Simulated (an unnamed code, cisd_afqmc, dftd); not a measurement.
Species: SiHCl, charge 0, singlet. SiHCl (SMILES [SiH]Cl).
B3LYP-D3(BJ)/def2-TZVP minimum from the unnamed code:
```xyz
3

Si     0.7933    -0.2087     0.7471
H      1.8312    -0.4893    -0.3363
Cl    -0.7611     0.2007    -0.5955
```

Quantity: enthalpy of formation at 298 K (by atomisation, with harmonic B3LYP-D3(BJ) thermal terms and the atoms' measured values of the G2/97 table; no spin-orbit terms), in kcal/mol. UHF or UKS for unpaired electrons; spin-orbit terms are left out. Cores are frozen in correlated methods. Rows without X2C or -DK are non-relativistic. AFQMC is phaseless with a CISD trial state; ± is one standard error, without the phaseless bias. Outlying blocks are dropped, and bars are widened where a walk drifts. Over all cases where full CI ran beside it in this data, AFQMC minus full CI had a median of +0.1 mEh and passed +0.4 mEh in a tenth of the cases. CBS(X,Y): correlation extrapolated as X^-3, Hartree-Fock from the larger set (Q,5: extrapolated as (X+1)exp(-9√X)). A bracket is a step between two methods taken in the basis named. The functionals are non-relativistic, so their misses hold any scalar relativity. Double hybrids freeze cores in their MP2 part. '+ core + X2C': CCSD(T) terms for core correlation (cc-pwCVTZ, 1s frozen past Ne) and scalar relativity (cc-pVTZ-DK). Where a partner has so few electrons that a lower coupled-cluster level is exact, that level stands in. The restricted determinant of HClSi ([SiH]Cl, singlet) is unstable towards broken spin symmetry in at least one set run.

| level | program | enthalpy of formation at 298 K (kcal/mol) | difference against the last row |
|---|---|---|---|
| PBE0/def2-TZVPD | unnamed code | 16.2 | 4.6 |
| r2SCANh/def2-TZVPD | unnamed code | 15.9 | 4.3 |
| CAM-B3LYP-D4/def2-TZVPD | unnamed code + dftd4 | 14.8 | 3.2 |
| B2PLYP/def2-TZVPD | unnamed code | 16.6 | 5.0 |
| MP2/cc-pV(D+d)Z | unnamed code | 30.7 | 19.1 |
| CCSD/cc-pV(D+d)Z | unnamed code | 33.8 | 22.2 |
| CCSD/cc-pV(T+d)Z | unnamed code | 22.7 | 11.1 |
| CCSD/CBS(cc-pV(T+d)Z,cc-pV(Q+d)Z) | unnamed code | 15.5 | 3.9 |
| CCSD(T)/cc-pV(Q+d)Z | unnamed code | 14.7 | 3.1 |
| CCSD(T)/CBS(cc-pV(Q+d)Z,cc-pV(5+d)Z) | unnamed code | 11.5 | -0.1 |
| CCSD(T)/CBS(cc-pV(Q+d)Z,cc-pV(5+d)Z) + core + X2C | unnamed code | 11.6 | 0.0 |
| CCSDT(Q)/cc-pV(Q+d)Z | unnamed code | 14.6 | 3.0 |
| AFQMC/CISD/cc-pV(D+d)Z | cisd_afqmc | 30.7 ± 0.2 | 19.1 |
| CCSD(T)/CBS(cc-pV(Q+d)Z,cc-pV(5+d)Z) + [CCSDTQ - CCSD(T)]/cc-pV(D+d)Z + core + X2C | unnamed code | 11.3 | -0.3 |
| CCSD(T)/CBS(cc-pV(Q+d)Z,cc-pV(5+d)Z) + [AFQMC/CISD - CCSD(T)]/cc-pV(T+d)Z + core + X2C | unnamed code + cisd_afqmc | 10.9 ± 0.3 | -0.7 |
| CCSD(T)/CBS(cc-pV(Q+d)Z,cc-pV(5+d)Z) + [CCSDT(Q) - CCSD(T)]/cc-pV(Q+d)Z + [CCSDTQ - CCSDT(Q)]/cc-pV(D+d)Z + core + X2C | unnamed code | 11.6 | 0.0 |
